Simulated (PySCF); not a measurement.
Quadrupole couplings in `[F][Zr]1([F])([F])([F])<-[NH2]CC[NH2]->1`, C$_{2}$H$_{8}$F$_{4}$N$_{2}$Zr

Geometry:
```
atom   x (Å)   y (Å)   z (Å)
 Zr1  -1.293  -1.317   0.011
  F2  -0.877  -0.924   1.884
  F3  -0.914  -0.898  -1.865
  N4   1.102  -0.918   0.012
  C5   1.398   0.467  -0.357
  C6   0.442   1.411   0.351
  N7  -0.940   1.085  -0.002
  H8   1.397  -1.116   0.968
  H9   1.580  -1.573  -0.605
 H10   2.438   0.755  -0.126
 H11   1.263   0.554  -1.446
 H12   0.542   1.290   1.441
 H13   0.707   2.454   0.107
 H14  -1.157   1.373  -0.956
 H15  -1.599   1.550   0.622
 F16  -3.192  -0.987   0.018
 F17  -0.925  -3.208   0.004
```

[PySCF 2.14.0: field gradients with picture change; PBE0/pcSseg-1 (x2c-TZVPall-2c with s functions decontracted on Zr), two-component X2C with spin–orbit coupling (screened-nuclear two-electron part), isolated molecule, finite nuclei, structure from PBE0-D3(BJ)/def2-SVP]

Quadrupole moments (barn): 91Zr -0.176, 14N 0.02044. Density functionals give field gradients at transition metals only roughly, most of all for d10 centres.

Problem. Give Vzz, the asymmetry η and eQq/h.

Solution. 
| nucleus | atoms | Vzz (au) | η | eQq/h (MHz) |
| --- | --- | --- | --- | --- |
| 91Zr | Zr1 | 0.973 | 0.39 | -40.2 |
| 14N | N4/N7 | -0.851 | 0.22 | -4.09 |

Problem. What do the heavy atoms' gradients become without picture change?

Solution. 
```json
{"atoms": "Zr1", "with picture change": "0.973", "without": "1.010"}
```

Vzz in au. Without picture change the untransformed operator acts on decoupled orbitals, whose amplitude near the nucleus is too large.

The PySCF run behind this (17 atoms in its input) took 11 min of wall time on one thread of AMD EPYC 7R43, with a peak memory of 1.9 GiB. The host was shared with other jobs.
